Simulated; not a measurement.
Results of a calculation; reference values are marked as such.
All-electron atom: Hs1.9+ in [Xe] 4f14 5d10 5f14 6s(up 1, down 0.1) 6p6 6d5 7s2 (fractional occupations, a model configuration).

Code: a radial shooting solver on a logarithmic mesh with Libxc functionals. Model: scalar-relativistic Kohn-Sham, PBE, spin-polarised, spherical densities, point nucleus; open shells are filled with parallel spins first (spin-orbit coupling, left out, can overturn this in heavy ions).

Energy parts (Ry):
total: -85241.5082
kinetic: 110934.3127
electron-nucleus: -225397.1910
Hartree: 30495.3035
exchange-correlation: -1273.9335

Orbitals (lengths in bohr, moments of r in powers of bohr; r(max) is where P^2 peaks):
| orbital | occ. | eigenvalue (Ry) | r(max) |
|---|---|---|---|
| 1s up | 1 | -12876.02 | 0.005744 |
| 1s down | 1 | -12876.01 | 0.005744 |
| 2s up | 1 | -2576.491 | 0.03662 |
| 2s down | 1 | -2576.474 | 0.03662 |
| 2p up | 3 | -1973.250 | 0.03347 |
| 2p down | 3 | -1973.234 | 0.03347 |
| 3s up | 1 | -684.0191 | 0.1055 |
| 3s down | 1 | -684.0100 | 0.1055 |
| 3p up | 3 | -522.4727 | 0.1133 |
| 3p down | 3 | -522.4636 | 0.1133 |
| 3d up | 5 | -419.1186 | 0.09361 |
| 3d down | 5 | -419.1056 | 0.09361 |
| 4s up | 1 | -192.2058 | 0.2340 |
| 4s down | 1 | -192.1888 | 0.2340 |
| 4p up | 3 | -139.9806 | 0.2598 |
| 4p down | 3 | -139.9638 | 0.2598 |
| 4d up | 5 | -100.6081 | 0.2624 |
| 4d down | 5 | -100.5887 | 0.2624 |
| 4f up | 7 | -62.92895 | 0.2220 |
| 4f down | 7 | -62.91043 | 0.2220 |
| 5s up | 1 | -49.02699 | 0.4692 |
| 5s down | 1 | -48.99037 | 0.4693 |
| 5p up | 3 | -31.90256 | 0.5347 |
| 5p down | 3 | -31.86786 | 0.5348 |
| 5d up | 5 | -17.85001 | 0.5903 |
| 5d down | 5 | -17.80704 | 0.5903 |
| 5f up | 7 | -4.95494 | 0.6692 |
| 5f down | 7 | -4.87001 | 0.6678 |
| 6s up | 1 | -9.54438 | 0.9485 |
| 6s down | 0.1 | -9.38344 | 0.9451 |
| 6p up | 3 | -5.18758 | 1.155 |
| 6p down | 3 | -4.95271 | 1.147 |
| 6d up | 5 | -1.89350 | 1.523 |
| 6d down | 0 | -1.63925 | 1.520 |
| 7s up | 1 | -1.86056 | 2.163 |
| 7s down | 1 | -1.67234 | 2.207 |

The highest occupied level is 7s down at -22.753 eV. The density falls to 0.001 e/bohr^3 at r = 4.04 bohr. Spin moment in Bohr magnetons: 5.9.

Timing: the run behind this took 0.38 s on one thread (processor not recorded).
